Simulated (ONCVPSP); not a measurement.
# Building the ONCV potential for Fe (PBEsol, scalar-relativistic).

Input for ONCVPSP 4.0.1:

```
# ATOM AND REFERENCE CONFIGURATION
# atsym  z   nc   nv     iexc    psfile
  Fe 26.00    5    3  -116133      upf
#
#   n    l    f
    1    0    2.00
    2    0    2.00
    2    1    6.00
    3    0    2.00
    3    1    6.00
    3    2    6.00
    4    0    1.00
    4    1    1.00
#
# PSEUDOPOTENTIAL AND OPTIMIZATION
# lmax
    2
#
#   l,   rc,      ep,       ncon, nbas, qcut
    0    2.60    0.00    4    7    3.20
    1    3.05    0.00    3    6    2.80
    2    1.45    0.00    4    8    9.00
#
# LOCAL POTENTIAL
# lloc, lpopt,  rc(5),   dvloc0
    4    5    1.40    0.00
#
# VANDERBILT-KLEINMAN-BYLANDER PROJECTORs
# l, nproj, debl
    0    2    2.50
    1    2    1.90
    2    3    0.50
#
# MODEL CORE CHARGE
# icmod, fcfact, rcfact
    3    4.00    1.35
#
# LOG DERIVATIVE ANALYSIS
# epsh1, epsh2, depsh
   -2.00    5.00    0.02
#
# OUTPUT GRID
# rlmax, drl
    6.00    0.01
#
# TEST CONFIGURATIONS
# ncnf
    4
# nvcnf
#   n    l    f
    3
    3    2    6.00
    4    0    2.00
    4    1    0.00
#
    3
    3    2    6.00
    4    0    1.00
    4    1    0.00
#
    3
    3    2    6.00
    4    0    0.00
    4    1    0.00
#
    3
    3    2    6.00
    4    0    0.00
    4    1    1.00
#
```

Command:

```bash
oncvpsp.x < Fe.dat > Fe.out
```

Resulting log (shortened: citation, most of the input echo, consistency checks and plot data are left out):

```
ONCVPSP  (Optimized Norm-Conservinng Vanderbilt PSeudopotential)
scalar-relativistic version 4.0.1

#   n    l    f        energy (Ha)
    1    0    2.00    -2.5700386E+02
    2    0    2.00    -3.0152186E+01
    2    1    6.00    -2.5711357E+01
    3    0    2.00    -3.5095655E+00
    3    1    6.00    -2.2660524E+00
    3    2    6.00    -3.3822111E-01
    4    0    1.00    -2.3415994E-01
    4    1    1.00    -7.7879938E-02

Reference configufation results
  iterations    32
  all-electron total energy (Ha)   -1.27111061D+03

Begin loop to  construct optimized pseudo wave functions
and semi-local pseudopoentials for all angular momenta

   Wellstate for l =  0  n =  7
     eigenvalue =   2.2658
     asymptotic potential =   2.7658
     half-point radius =  5.3061

Calculating optimized projector #   1

 for l=   0

    Fraction of norm inside rc  0.447276
    Optimizing pswf for qcut=   3.21 a_B^-1,  ecut=   5.14 Ha
    Residual kinetic energy error=  1.63D-04 Ha

    Energy error per electron        Cutoff
         Ha          eV             Ha
         0.01000     0.27211        2.48
         0.00100     0.02721        4.02
         0.00010     0.00272        6.05
         0.00001     0.00027       16.33

Calculating optimized projector #   2

 for l=   0

    Fraction of norm inside rc  0.133410
    Optimizing pswf for qcut=   3.21 a_B^-1,  ecut=   5.14 Ha
    Residual kinetic energy error=  7.53D-03 Ha

    Energy error per electron        Cutoff
         Ha          eV             Ha
         0.01000     0.27211        5.11
         0.00100     0.02721        9.92
         0.00010     0.00272       21.84
         0.00001     0.00027       25.64

   Wellstate for l =  1  n =  7
     eigenvalue =   1.8221
     asymptotic potential =   2.3221
     half-point radius =  6.2495

Calculating optimized projector #   1

 for l=   1

    Fraction of norm inside rc  0.304878
    Optimizing pswf for qcut=   2.80 a_B^-1,  ecut=   3.91 Ha
    Residual kinetic energy error=  2.55D-05 Ha

    Energy error per electron        Cutoff
         Ha          eV             Ha
         0.01000     0.27211        0.71
         0.00100     0.02721        1.33
         0.00010     0.00272        2.73
         0.00001     0.00027        7.50

Calculating optimized projector #   2

 for l=   1

    Fraction of norm inside rc  0.168515
    Optimizing pswf for qcut=   2.80 a_B^-1,  ecut=   3.91 Ha
    Residual kinetic energy error=  8.12D-03 Ha

    Energy error per electron        Cutoff
         Ha          eV             Ha
         0.01000     0.27211        3.43
         0.00100     0.02721        7.78
         0.00010     0.00272       16.52
         0.00001     0.00027       27.38

   Wellstate for l =  2  n =  4
     eigenvalue =   0.1618
     asymptotic potential =   0.6618
     half-point radius =  8.7923

   Wellstate for l =  2  n =  5
     eigenvalue =   0.6618
     asymptotic potential =   1.1618
     half-point radius =  6.8862

Calculating optimized projector #   1

 for l=   2

    Fraction of norm inside rc  0.765323
    Optimizing pswf for qcut=   9.01 a_B^-1,  ecut=  40.57 Ha
    Residual kinetic energy error=  3.97D-04 Ha

    Energy error per electron        Cutoff
         Ha          eV             Ha
         0.01000     0.27211       32.48
         0.00100     0.02721       38.33
         0.00010     0.00272       83.07
         0.00001     0.00027      119.65

Calculating optimized projector #   2

 for l=   2

    Fraction of norm inside rc  0.036030
    Optimizing pswf for qcut=   9.01 a_B^-1,  ecut=  40.57 Ha
    Residual kinetic energy error=  4.31D-05 Ha

    Energy error per electron        Cutoff
         Ha          eV             Ha
         0.01000     0.27211       24.98
         0.00100     0.02721       32.72
         0.00010     0.00272       38.66
         0.00001     0.00027       54.37

Calculating optimized projector #   3

 for l=   2

    Fraction of norm inside rc  0.045606
    Optimizing pswf for qcut=   9.01 a_B^-1,  ecut=  40.57 Ha
    Residual kinetic energy error=  1.37D-04 Ha

    Energy error per electron        Cutoff
         Ha          eV             Ha
         0.01000     0.27211       28.01
         0.00100     0.02721       35.56
         0.00010     0.00272       41.47
         0.00001     0.00027       61.19

Construct Vanderbilt / Kleinmman-Bylander projectors

B matrix Hermiticity error, ll=   0
   1   2    7.2374E-05

  Orthonormal projector coefficients  5.9339E+00  6.5380E-01

B matrix Hermiticity error, ll=   1
   1   2    3.1559E-05

  Orthonormal projector coefficients  3.1368E+00  3.3916E-01

B matrix Hermiticity error, ll=   2
   1   2    2.6472E-05
   1   3   -6.4804E-05
   2   3    8.2426E-06

  Orthonormal projector coefficients -5.6304E+01 -9.0489E+00 -3.1048E+00

Model core correction analysis
  based on d2Exc/dn_idn_j

d2excae - all-electron derivatives

   -2.611254D-02   -8.049145D-03   -3.498953D-03
   -8.046715D-03   -3.389030D-02   -2.576073D-02
   -3.497732D-03   -2.575212D-02   -3.048091D-02

d2excps - pseudofunction derivatives with no core correction

   -4.952990D-02   -9.228030D-03   -3.871585D-03
   -9.225145D-03   -3.462202D-02   -2.585072D-02
   -3.870446D-03   -2.584332D-02   -3.037740D-02

rms 2nd derivative error    7.831500E-03

rmatch, rhocmatch    1.2684    2.0165

Teter function model core charge with specified parameters

d2excps - pseudofunction derivatives with core correction

   -3.857548D-02   -8.309101D-03   -3.604021D-03
   -8.306729D-03   -3.416524D-02   -2.576294D-02
   -3.602876D-03   -2.575379D-02   -3.037899D-02

rms 2nd derivative error    4.157568E-03

Pseudoatom total energy  -20.473248

Diagnostic tests using Vanderbilt-Kleinman-Bylander pseudopotentials
  1 or more projectors used as specified by nproj input data

   l    rcore       rmatch      e in        delta e   norm test  slope test

   0   2.6002109   2.6791590  -0.2341599  -0.0000006   1.0000083   1.0000153
   0   2.6002109   2.6791590   2.2658401   0.0000297   1.0000518   1.0000518

   1   3.0560050   3.1487919  -0.0778799   0.0000048   1.0000276   0.9971884
   1   3.0560050   3.1487919   1.8221201   0.0001134   1.0000567   1.0000567

   2   1.4554740   1.4996653  -0.3382211  -0.0000038   1.0001046   1.0001124
   2   1.4554740   1.4996653   0.1617789  -0.0000012   1.0001811   1.0001811
   2   1.4554740   1.4996653   0.6617789   0.0000017   1.0002182   1.0002182

 Testing for bound ghosts
   n   l    E NL Schr. Eq   E Basis Diag.   E Cutoff

   1   0       -0.234161       -0.232760     27.66

   2   1       -0.077875       -0.073578     16.36

   3   2       -0.338225       -0.335368    209.27

 Testing for highly-localized positive-energy ghosts
       l    <radius>/rc     E Basis Diag.   E Cutoff

       0        0.329967        1.408843     27.66  WARNING - GHOST(+)

       1        0.726212        2.943577     16.36  WARNING - GHOST(+)

       2        0.422515       66.776900    209.27  WARNING - GHOST(+)

Test configuration 0

   n   l     f        eae           eps        diff
   1   0  2.0000 -257.00385601
   2   0  2.0000  -30.15218588
   2   1  6.0000  -25.71135747
   3   0  2.0000   -3.50956553
   3   1  6.0000   -2.26605237
   3   2  6.0000   -0.33822111   -0.33822490   -3.79D-06
   4   0  1.0000   -0.23415994   -0.23416052   -5.81D-07
   4   1  1.0000   -0.07787994   -0.07787510    4.84D-06

    Total energies and differences
      AE_ref= -1.27111061D+03  AE_tst= -1.27111061D+03  dif=  0.00D+00
      PS_ref= -2.04732478D+01  PS_tst= -2.04732478D+01  dif=  1.21D-13
      PSP excitation error= -1.21D-13

Test configuration 1

   n   l     f        eae           eps        diff
   1   0  2.0000 -256.93999139
   2   0  2.0000  -30.09185367
   2   1  6.0000  -25.65082166
   3   0  2.0000   -3.44584960
   3   1  6.0000   -2.20217663
   3   2  6.0000   -0.27670153   -0.27712351   -4.22D-04
   4   0  2.0000   -0.19517115   -0.19519436   -2.32D-05

    Total energies and differences
      AE_ref= -1.27111061D+03  AE_tst= -1.27126255D+03  dif= -1.52D-01
      PS_ref= -2.04732478D+01  PS_tst= -2.06252715D+01  dif= -1.52D-01
      PSP excitation error=  7.53D-05

Test configuration 2

   n   l     f        eae           eps        diff
   1   0  2.0000 -257.25570167
   2   0  2.0000  -30.40051449
   2   1  6.0000  -25.96007877
   3   0  2.0000   -3.75938055
   3   1  6.0000   -2.51620227
   3   2  6.0000   -0.58740719   -0.58659705    8.10D-04
   4   0  1.0000   -0.45300999   -0.45334585   -3.36D-04

    Total energies and differences
      AE_ref= -1.27111061D+03  AE_tst= -1.27094116D+03  dif=  1.69D-01
      PS_ref= -2.04732478D+01  PS_tst= -2.03036923D+01  dif=  1.70D-01
      PSP excitation error= -1.14D-04

Test configuration 3

   n   l     f        eae           eps        diff
   1   0  2.0000 -257.62357978
   2   0  2.0000  -30.75760549
   2   1  6.0000  -26.31807394
   3   0  2.0000   -4.12224129
   3   1  6.0000   -2.87930493
   3   2  6.0000   -0.94389686   -0.94180304    2.09D-03

    Total energies and differences
      AE_ref= -1.27111061D+03  AE_tst= -1.27034890D+03  dif=  7.62D-01
      PS_ref= -2.04732478D+01  PS_tst= -1.97107249D+01  dif=  7.63D-01
      PSP excitation error= -8.20D-04

Test configuration 4

   n   l     f        eae           eps        diff
   1   0  2.0000 -257.31014900
   2   0  2.0000  -30.45184552
   2   1  6.0000  -26.01151752
   3   0  2.0000   -3.81397536
   3   1  6.0000   -2.57077028
   3   2  6.0000   -0.63912529   -0.63781224    1.31D-03
   4   1  1.0000   -0.29664582   -0.29694472   -2.99D-04

    Total energies and differences
      AE_ref= -1.27111061D+03  AE_tst= -1.27075460D+03  dif=  3.56D-01
      PS_ref= -2.04732478D+01  PS_tst= -2.01171974D+01  dif=  3.56D-01
      PSP excitation error= -4.32D-05
```

The run took about 6 s on one core of a shared server CPU.
